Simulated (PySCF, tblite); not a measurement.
C₅H₉F₃N₂.
Geometry (GFN2-xTB, Å), atoms numbered from 1 in this order:
```xyz
19
C5H9F3N2 angstrom
C     -3.146    0.698   -0.315
C     -1.909    0.101    0.342
C     -0.895   -0.364   -0.708
N      0.290   -0.934   -0.119
N      1.325   -0.170    0.066
C      2.334   -0.525    0.756
C      3.503    0.391    0.842
F      4.529   -0.004    0.054
F      4.010    0.430    2.091
F      3.228    1.651    0.497
H     -3.639   -0.040   -0.944
H     -3.852    1.034    0.440
H     -2.875    1.550   -0.933
H     -2.198   -0.747    0.967
H     -1.434    0.846    0.983
H     -1.353   -1.110   -1.363
H     -0.567    0.486   -1.309
H      0.197   -1.811    0.394
H      2.442   -1.473    1.283
```

Method: PBE0/pcSseg-1 in PySCF (dipole) on a GFN2-xTB geometry, gas phase.

Masses are those of the commonest isotopes; rigid-rotor values at the optimised geometry. The values belong to one conformer with, in the numbering `[CH3:1][CH2:2][CH2:3][NH:4]/[N:5]=[CH:6]/[C:7]([F:8])([F:9])[F:10]`, C1–C2–C3–N4 180°, C2–C3–N4–N5 -95°, C3–N4–N5–C6 169°.

(1) Give the principal moments of inertia and the rotational constants in MHz.

(2) What kind of rotor is it?

(3) Is it planar, by Δ = Ic − Ia − Ib?

(4) Where do the levels up to J = 2 lie, in MHz?

(5) Predict some low-J microwave lines.

(6) Estimate the classical rotational partition function at 10 K, 100 K and 200 K.

## Answers

(1) Ia = 148.21, Ib = 1104.53, Ic = 1134.63 u·Å²; 505379 MHz·u·Å²/I gives A = 3410, B = 457.6, C = 445.4 MHz.

(2) A near-prolate asymmetric top: κ = (2 × 457.6 − 3410 − 445.4)/(3410 − 445.4) = -0.99.

(3) Not planar: Δ = Ic − Ia − Ib = -118.11 u·Å². For a rigid frame Δ = −2 Σ m c², so Σ m c² = 59.05 u·Å² lies off the ab plane: 9.17 from hydrogen and 49.88 from heavier atoms. The atom farthest from that plane is 1.44 Å away.

(4) Above 0(0,0):
J = 1: 1(0,1) 903, 1(1,1) 3855, 1(1,0) 3868
J = 2: 2(0,2) 2709, 2(1,2) 5649, 2(1,1) 5686, 2(2,1) 14543, 2(2,0) 14543

(5) The dipole components are |μa| = 4.34 D, |μb| = 1.84 D, |μc| = 1.64 D. The squared components, which scale the intensities, stand as 1.00 : 0.18 : 0.14 (a : b : c). Some lines, for components of 0.1 D or more:

```csv
type,branch,"J(Ka,Kc)",MHz,lower level (cm⁻¹)
b,R,"4(0,4) ← 3(1,3)",689,0.278
a,R,"2(1,2) ← 1(1,1)",1794,0.129
a,R,"3(1,3) ← 2(1,2)",2691,0.188
a,R,"3(0,3) ← 2(0,2)",2709,0.090
a,R,"3(2,1) ← 2(2,0)",2709,0.485
b,Q,"2(1,1) ← 2(0,2)",2977,0.090
a,R,"4(2,3) ← 3(2,2)",3612,0.575
c,R,"1(1,0) ← 0(0,0)",3868,0.000
b,R,"2(1,2) ← 1(0,1)",4746,0.030
b,R,"4(1,4) ← 3(0,3)",6510,0.181
b,Q,"4(2,2) ← 4(1,3)",8815,0.402
c,Q,"3(2,2) ← 3(1,2)",8839,0.281
b,Q,"2(2,1) ← 2(1,2)",8894,0.188
b,R,"2(2,1) ← 1(1,0)",10675,0.129
c,R,"2(2,0) ← 1(1,0)",10675,0.129
b,R,"3(2,2) ← 2(1,1)",11566,0.190
c,R,"3(2,2) ← 2(1,2)",11603,0.188
c,R,"4(2,3) ← 3(1,3)",12524,0.278
b,Q,"4(3,1) ← 4(2,2)",14792,0.696
b,Q,"3(3,0) ← 3(2,1)",14792,0.575
b,Q,"3(3,1) ← 3(2,2)",14792,0.575
c,R,"3(3,0) ← 2(2,0)",17501,0.485
c,R,"4(3,1) ← 3(2,1)",18404,0.575
c,R,"4(3,2) ← 3(2,2)",18404,0.575
b,Q,"4(4,1) ← 4(3,2)",20709,1.189
b,R,"4(4,1) ← 3(3,0)",24321,1.069
c,R,"4(4,1) ← 3(3,1)",24321,1.069
```

(6) Point group C1, symmetry number σ = 1; q = (√π/σ)·√((kT/h)³/(ABC)), k/h = 20836.6 MHz/K: 6390 at 10 K, 202000 at 100 K, 572000 at 200 K.

Its lowest GFN2-xTB frequency is 13 cm⁻¹, too small to tell a flat minimum from a shallow saddle. No vibrational averaging or centrifugal distortion is included, and the geometry carries the error of its method. A rigid rotor knows nothing of inversion at nitrogen or internal rotation, which can split or shift real lines. Quadrupole hyperfine structure (14N) is left out.

Wall times with 19 atoms in the input: PBE0/pcSseg-1 NMR shielding in PySCF, 30 s, on one thread of AMD EPYC 9R45. Time covers all that its run computed. The hosts were shared with other jobs.
